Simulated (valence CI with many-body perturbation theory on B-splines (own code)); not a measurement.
## Forbidden lines of Ac XL

Calculated by relativistic CI+MBPT: four valence electrons over a frozen Dirac-Fock core [Kr] 4d10, a basis of 7 s, 7 p, 7 d, 7 f, 4 g, 2 h functions for each j, with the one-electron correlation potential Σ1, the two-electron term Σ2, the three-electron term Σ3, Breit, model QED; selected CI, second order for the rest, scaled by the run's own slope (own B-spline code, finite nucleus).

No measured spectrum was set against this ion. As an estimate, large intervals hold to a few tenths of a per cent, small ones and those within an open d or f shell to about a per cent. Excitations out of the core, of the other parity, are not computed and may begin above about 231 eV (a cautious bound); beyond it only levels of the ground parity were kept, without lifetimes.

Lines 51 to 100 of 120 in falling wavelength, among levels below 231.42 eV, chosen from the decays that carry over 1 % of a level's rate. Wavelengths and rates use the calculated energies. Electric multipoles are in the length gauge, E1 and E2 with the static RPA response of the core. Weak lines are less certain than strong ones. Lines between different terms over intervals too small for the method are left out, as are lines whose strength nearly cancels. Where a level lies close to another of its J and parity, the split of strength between their lines is uncertain.

Levels are named by their leading jj configuration (3d3/2^4 stands for four electrons in 3d with j = 3/2), which in mixed levels can hold well under half, so a name can repeat and another be missing. Letters in brackets count levels of one name in rising energy.

| λ vac (Å) | Upper | Lower | Type | A (s⁻¹) | Branch % |
| --- | --- | --- | --- | --- | --- |
| 1260 | (4f5/2^2 4f7/2^2) J=4 [b] | (4f5/2^3 4f7/2) J=5 [b] | M1 | 1.76e+03 | 12.6 |
| 1245 | (4f5/2^2 4f7/2^2) J=3 [a] | (4f5/2^3 4f7/2) J=3 [b] | M1 | 4.34e+02 | 2.0 |
| 1228 | (4f5/2^2 4f7/2^2) J=4 [a] | (4f5/2^3 4f7/2) J=3 [a] | M1 | 5.21e+03 | 16.4 |
| 1227 | (4f5/2^2 4f7/2^2) J=5 [c] | (4f5/2^3 4f7/2) J=5 [b] | M1 | 4.37e+03 | 37.0 |
| 1217 | (4f5/2^2 4f7/2^2) J=2 [a] | (4f5/2^3 4f7/2) J=2 [a] | M1 | 1.44e+03 | 7.0 |
| 1217 | (4f5/2^2 4f7/2^2) J=3 [b] | (4f5/2^3 4f7/2) J=2 [b] | M1 | 1.64e+03 | 30.6 |
| 1210 | (4f5/2^2 4f7/2^2) J=1 [a] | (4f5/2^3 4f7/2) J=2 [b] | M1 | 8.14e+03 | 47.6 |
| 1204 | (4f5/2^4) J=0 | (4f5/2^4) J=2 | E2 | 4.14e+00 | 91.2 |
| 1202 | (4f5/2^2 4f7/2^2) J=2 [b] | (4f5/2^3 4f7/2) J=3 [b] | M1 | 5.22e+02 | 3.0 |
| 1190 | (4f5/2^3 4f7/2) J=2 [b] | (4f5/2^4) J=2 | M1 | 2.45e+03 | 96.2 |
| 1177 | (4f5/2^2 4f7/2^2) J=2 [a] | (4f5/2^3 4f7/2) J=3 [a] | M1 | 4.70e+03 | 22.9 |
| 1175 | (4f5/2^2 4f7/2^2) J=3 [a] | (4f5/2^3 4f7/2) J=2 [a] | M1 | 1.42e+04 | 64.1 |
| 1156 | (4f5/2^2 4f7/2^2) J=6 [b] | (4f5/2^3 4f7/2) J=5 [b] | M1 | 4.69e+03 | 53.3 |
| 1137 | (4f5/2^2 4f7/2^2) J=3 [a] | (4f5/2^3 4f7/2) J=3 [a] | M1 | 6.11e+03 | 27.5 |
| 1137 | (4f5/2^2 4f7/2^2) J=2 [b] | (4f5/2^3 4f7/2) J=2 [a] | M1 | 1.23e+03 | 7.1 |
| 1131 | (4f5/2^2 4f7/2^2) J=3 [b] | (4f5/2^3 4f7/2) J=3 [b] | M1 | 1.43e+03 | 26.7 |
| 1102 | (4f5/2^2 4f7/2^2) J=2 [b] | (4f5/2^3 4f7/2) J=3 [a] | M1 | 9.63e+02 | 5.6 |
| 1078 | (4f5/2^3 4f7/2) J=6 [b] | (4f5/2^3 4f7/2) J=7 | M1 | 6.22e+02 | 29.7 |
| 1059 | (4f5/2^3 4f7/2) J=4 [c] | (4f5/2^3 4f7/2) J=4 [a] | M1 | 2.70e+02 | 3.9 |
| 1044 | (4f5/2^2 4f7/2^2) J=6 [a] | (4f5/2^3 4f7/2) J=5 [a] | M1 | 2.54e+04 | 91.3 |
| 1044 | (4f5/2^2 4f7/2^2) J=2 [c] | (4f5/2^3 4f7/2) J=2 [b] | M1 | 3.71e+03 | 22.8 |
| 1042 | (4f5/2^2 4f7/2^2) J=3 [b] | (4f5/2^3 4f7/2) J=3 [a] | M1 | 1.32e+03 | 24.6 |
| 1037 | (4f5/2^3 4f7/2) J=4 [a] | (4f5/2^4) J=4 | M1 | 1.27e+04 | 98.2 |
| 1033 | (4f5/2^2 4f7/2^2) J=2 [a] | (4f5/2^3 4f7/2) J=1 [a] | M1 | 8.27e+03 | 40.3 |
| 1031 | (4f5/2^3 4f7/2) J=4 [b] | (4f5/2^3 4f7/2) J=5 [a] | M1 | 3.52e+02 | 8.1 |
| 1007 | (4f5/2^2 4f7/2^2) J=4 [a] | (4f5/2^3 4f7/2) J=4 [a] | M1 | 1.80e+04 | 56.8 |
| 999.4 | (4f5/2^2 4f7/2^2) J=9 | (4f5/2^3 4f7/2) J=8 | M1 | 1.07e+04 | 98.0 |
| 989.1 | (4f5/2^2 4f7/2^2) J=5 [a] | (4f5/2^3 4f7/2) J=6 [a] | M1 | 1.38e+03 | 10.1 |
| 986.1 | (4f5/2^2 4f7/2^2) J=4 [b] | (4f5/2^3 4f7/2) J=3 [b] | M1 | 1.86e+03 | 13.4 |
| 980.3 | (4f5/2^2 4f7/2^2) J=2 [c] | (4f5/2^3 4f7/2) J=3 [b] | M1 | 4.41e+03 | 27.2 |
| 978.3 | (4f5/2^2 4f7/2^2) J=2 [d] | (4f5/2^3 4f7/2) J=2 [b] | M1 | 2.95e+03 | 12.9 |
| 975.1 | (4f5/2^2 4f7/2^2) J=2 [b] | (4f5/2^3 4f7/2) J=1 [a] | M1 | 7.84e+03 | 45.5 |
| 961.1 | (4f5/2^2 4f7/2^2) J=5 [a] | (4f5/2^3 4f7/2) J=4 [a] | M1 | 7.92e+03 | 58.2 |
| 960.5 | (4f5/2^3 4f7/2) J=6 [b] | (4f5/2^3 4f7/2) J=6 [a] | M1 | 7.38e+02 | 35.3 |
| 950.9 | (4f5/2^2 4f7/2^2) J=5 [b] | (4f5/2^3 4f7/2) J=6 [a] | M1 | 1.40e+02 | 1.1 |
| 945.5 | (4f5/2^2 4f7/2^2) J=3 [a] | (4f5/2^3 4f7/2) J=4 [a] | M1 | 4.17e+02 | 1.9 |
| 936.8 | (4f5/2^2 4f7/2^2) J=2 [c] | (4f5/2^3 4f7/2) J=2 [a] | M1 | 5.16e+03 | 31.7 |
| 925.0 | (4f5/2^2 4f7/2^2) J=5 [b] | (4f5/2^3 4f7/2) J=4 [a] | M1 | 6.04e+03 | 47.6 |
| 924.5 | (4f5/2^2 4f7/2^2) J=1 [a] | (4f5/2^3 4f7/2) J=1 [a] | M1 | 8.74e+03 | 51.2 |
| 922.5 | (4f5/2^2 4f7/2^2) J=8 [b] | (4f5/2^3 4f7/2) J=7 | M1 | 5.49e+03 | 88.8 |
| 922.3 | (4f5/2^2 4f7/2^2) J=2 [d] | (4f5/2^3 4f7/2) J=3 [b] | M1 | 4.43e+03 | 19.4 |
| 917.6 | (4f5/2^2 4f7/2^2) J=4 [b] | (4f5/2^3 4f7/2) J=3 [a] | M1 | 5.78e+03 | 41.4 |
| 912.6 | (4f5/2^2 4f7/2^2) J=2 [c] | (4f5/2^3 4f7/2) J=3 [a] | M1 | 5.44e+02 | 3.3 |
| 883.7 | (4f5/2^2 4f7/2^2) J=2 [d] | (4f5/2^3 4f7/2) J=2 [a] | M1 | 6.56e+03 | 28.7 |
| 878.6 | (4f5/2^2 4f7/2^2) J=3 [b] | (4f5/2^3 4f7/2) J=4 [a] | M1 | 6.44e+02 | 12.0 |
| 874.8 | (4f5/2^3 4f7/2) J=3 [a] | (4f5/2^4) J=4 | M1 | 3.55e+03 | 69.2 |
| 862.1 | (4f5/2^2 4f7/2^2) J=2 [d] | (4f5/2^3 4f7/2) J=3 [a] | M1 | 5.37e+03 | 23.5 |
| 824.1 | (4f5/2^2 4f7/2^2) J=2 [c] | (4f5/2^3 4f7/2) J=1 [a] | M1 | 9.17e+02 | 5.6 |
| 820.5 | (4f5/2^3 4f7/2) J=3 [b] | (4f5/2^4) J=4 | M1 | 1.42e+03 | 10.2 |
| 817.6 | (4f5/2^2 4f7/2^2) J=0 [a] | (4f5/2^3 4f7/2) J=1 [a] | M1 | 5.16e+03 | 93.1 |

The run behind this took 2.8 min of wall time on one thread of Intel Xeon at 2.3 GHz. The host was shared with other jobs.
